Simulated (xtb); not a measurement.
xtb input (GFN2-xTB):

```bash
xtb mol.xyz --gfn 2 --sp --chrg 0 --uhf 1
```
mol.xyz:
```
16

C     -1.63748022     0.22159966     0.21957058
C     -1.17788793    -1.13643437    -0.35019408
C      0.28498101    -1.15539166    -0.06792727
C      0.78509886     0.17864349     0.38158323
C     -0.39908836     1.11455467     0.07449747
N      2.01625487     0.59496840    -0.30586982
H     -1.89679852     0.10808189     1.27538097
H     -2.51299169     0.62409784    -0.29037531
H     -1.71716644    -1.98632382     0.08001611
H     -1.36823760    -1.17854031    -1.43372994
H      0.92428644    -2.01780013    -0.20065359
H      0.93045744     0.15460298     1.47970341
H     -0.42434921     1.99399025     0.72014242
H     -0.29338341     1.45482222    -0.95858501
H      2.37222392     1.45096447     0.10754213
H      2.73843474    -0.10650474    -0.18353181
```

Output:

```
-----------------------------------------------------------
     |                   =====================                   |
     |                           x T B                           |
     |                   =====================                   |
     |                         S. Grimme                         |
     |          Mulliken Center for Theoretical Chemistry        |
     |                    University of Bonn                     |
      -----------------------------------------------------------

   xtb is free software: you can redistribute it and/or modify it under
   the terms of the GNU Lesser General Public License as published by
   the Free Software Foundation, either version 3 of the License, or
   (at your option) any later version.

   xtb is distributed in the hope that it will be useful,
   but WITHOUT ANY WARRANTY; without even the implied warranty of
   MERCHANTABILITY or FITNESS FOR A PARTICULAR PURPOSE.  See the
   GNU Lesser General Public License for more details.

   Cite this work as:
   * C. Bannwarth, E. Caldeweyher, S. Ehlert, A. Hansen, P. Pracht,
     J. Seibert, S. Spicher, S. Grimme, WIREs Comput. Mol. Sci., 2020, 11,
     e01493. DOI: 10.1002/wcms.1493

   for GFN2-xTB:
   * C. Bannwarth, S. Ehlert and S. Grimme., J. Chem. Theory Comput., 2019,
     15, 1652-1671. DOI: 10.1021/acs.jctc.8b01176
   for GFN1-xTB:
   * S. Grimme, C. Bannwarth, P. Shushkov, J. Chem. Theory Comput., 2017,
     13, 1989-2009. DOI: 10.1021/acs.jctc.7b00118
   for GFN0-xTB:
   * P. Pracht, E. Caldeweyher, S. Ehlert, S. Grimme, ChemRxiv, 2019, preprint.
     DOI: 10.26434/chemrxiv.8326202.v1
   for GFN-FF:
   * S. Spicher and S. Grimme, Angew. Chem. Int. Ed., 2020, 59, 15665-15673.
     DOI: 10.1002/anie.202004239

   for ALPB and GBSA implicit solvation:
   * S. Ehlert, M. Stahn, S. Spicher, S. Grimme, J. Chem. Theory Comput.,
     2021, 17, 4250-4261. DOI: 10.1021/acs.jctc.1c00471

   for ddCOSMO and CPCM-X implicit solvation:
   * M. Stahn, S. Ehlert, S. Grimme, J. Phys. Chem. A,
     2023, XX, XXXX-XXXX. DOI: 10.1021/acs.jpca.3c04382

   for DFT-D4:
   * E. Caldeweyher, C. Bannwarth and S. Grimme, J. Chem. Phys., 2017,
     147, 034112. DOI: 10.1063/1.4993215
   * E. Caldeweyher, S. Ehlert, A. Hansen, H. Neugebauer, S. Spicher,
     C. Bannwarth and S. Grimme, J. Chem. Phys., 2019, 150, 154122.
     DOI: 10.1063/1.5090222
   * E. Caldeweyher, J.-M. Mewes, S. Ehlert and S. Grimme, Phys. Chem. Chem. Phys.
     2020, 22, 8499-8512. DOI: 10.1039/D0CP00502A

   for sTDA-xTB:
   * S. Grimme and C. Bannwarth, J. Chem. Phys., 2016, 145, 054103.
     DOI: 10.1063/1.4959605

   in the mass-spec context:
   * V. Asgeirsson, C. Bauer and S. Grimme, Chem. Sci., 2017, 8, 4879.
[...]
           -------------------------------------------------

    * Orbital Energies and Occupations

         #    Occupation            Energy/Eh            Energy/eV
      -------------------------------------------------------------
         1        2.0000           -0.6347602             -17.2727
       ...           ...                  ...                  ...
         6        2.0000           -0.5406178             -14.7110
         7        2.0000           -0.5248092             -14.2808
         8        2.0000           -0.5145238             -14.0009
         9        2.0000           -0.4999985             -13.6057
        10        2.0000           -0.4928048             -13.4099
        11        2.0000           -0.4667036             -12.6997
        12        2.0000           -0.4484662             -12.2034
        13        2.0000           -0.4413788             -12.0105
        14        2.0000           -0.4389141             -11.9435
        15        2.0000           -0.4296177             -11.6905
        16        2.0000           -0.4237281             -11.5302
        17        2.0000           -0.3659215              -9.9572
        18        1.0000           -0.2905188              -7.9054 (HOMO)
        19                          0.0362821               0.9873 (LUMO)
        20                          0.0663222               1.8047
        21                          0.0957744               2.6062
        22                          0.1028876               2.7997
        23                          0.1230201               3.3475
        24                          0.1266973               3.4476
        25                          0.1418875               3.8610
        26                          0.1728833               4.7044
        27                          0.1827949               4.9741
        28                          0.1999785               5.4417
        29                          0.2130921               5.7985
       ...                                ...                  ...
        34                          0.3788253              10.3084
      -------------------------------------------------------------
                  HL-Gap            0.3268009 Eh            8.8927 eV
             Fermi-level           -0.2276692 Eh           -6.1952 eV

     #   Z          covCN         q      C6AA      α(0)
     1   6 C        3.829    -0.057    21.569     6.608
     2   6 C        3.817    -0.052    21.490     6.598
     3   6 C        2.926    -0.080    30.002     8.983
     4   6 C        3.796     0.065    19.493     6.287
     5   6 C        3.833    -0.065    21.721     6.631
     6   7 N        2.629    -0.344    28.857     7.978
     7   1 H        0.924     0.031     2.576     2.510
     8   1 H        0.924     0.031     2.573     2.509
     9   1 H        0.924     0.038     2.475     2.460
    10   1 H        0.923     0.050     2.324     2.384
    11   1 H        0.925     0.023     2.691     2.565
    12   1 H        0.922     0.011     2.870     2.650
    13   1 H        0.924     0.026     2.640     2.541
    14   1 H        0.924     0.050     2.320     2.382
    15   1 H        0.860     0.135     1.511     1.926
    16   1 H        0.860     0.138     1.487     1.910

 Mol. C6AA /au·bohr⁶  :       1968.787631
 Mol. C8AA /au·bohr⁸  :      42463.579369
 Mol. α(0) /au        :         66.920480

Wiberg/Mayer (AO) data.
largest (>0.10) Wiberg bond orders for each atom

 ---------------------------------------------------------------------------
     #   Z sym  total        # sym  WBO       # sym  WBO       # sym  WBO
 ---------------------------------------------------------------------------
     1   6 C    3.997 --     5 C    1.008     2 C    0.999     7 H    0.981
                             8 H    0.981
     2   6 C    3.998 --     3 C    1.076     1 C    0.999     9 H    0.957
                            10 H    0.936
     3   6 C    3.289 --     2 C    1.076     4 C    1.051    11 H    0.975
     4   6 C    3.983 --     3 C    1.051     6 N    0.996     5 C    0.982
                            12 H    0.925
     5   6 C    3.996 --     1 C    1.008     4 C    0.982    13 H    0.981
                            14 H    0.977
     6   7 N    3.004 --     4 C    0.996    15 H    0.968    16 H    0.966
     7   1 H    0.999 --     1 C    0.981
     8   1 H    0.999 --     1 C    0.981
     9   1 H    0.998 --     2 C    0.957
    10   1 H    0.995 --     2 C    0.936
    11   1 H    0.999 --     3 C    0.975
    12   1 H    0.998 --     4 C    0.925
    13   1 H    0.999 --     5 C    0.981
    14   1 H    0.997 --     5 C    0.977
    15   1 H    0.982 --     6 N    0.968
    16   1 H    0.981 --     6 N    0.966
 ---------------------------------------------------------------------------

Topologies differ in total number of bonds
Writing topology from bond orders to xtbtopo.mol

molecular dipole:
                 x           y           z       tot (Debye)
 q only:       -0.099       0.044       0.133
   full:        0.037       0.020       0.495       1.262
molecular quadrupole (traceless):
                xx          xy          yy          xz          yz          zz
 q only:        1.475       0.518      -0.124       1.377       0.600      -1.351
Note: The following floating-point exceptions are signalling: IEEE_UNDERFLOW_FLAG IEEE_DENORMAL
normal termination of xtb
  q+dip:        2.132       0.247      -0.393       3.787       1.579      -1.739
   full:        2.470       0.387      -0.291       3.517       1.531      -2.178

           -------------------------------------------------
          | TOTAL ENERGY              -18.643636562689 Eh   |
          | GRADIENT NORM               0.015460392993 Eh/α |
          | HOMO-LUMO GAP               8.892704709858 eV   |
           -------------------------------------------------

------------------------------------------------------------------------
------------------------------------------------------------------------
 total:
 SCF:
```
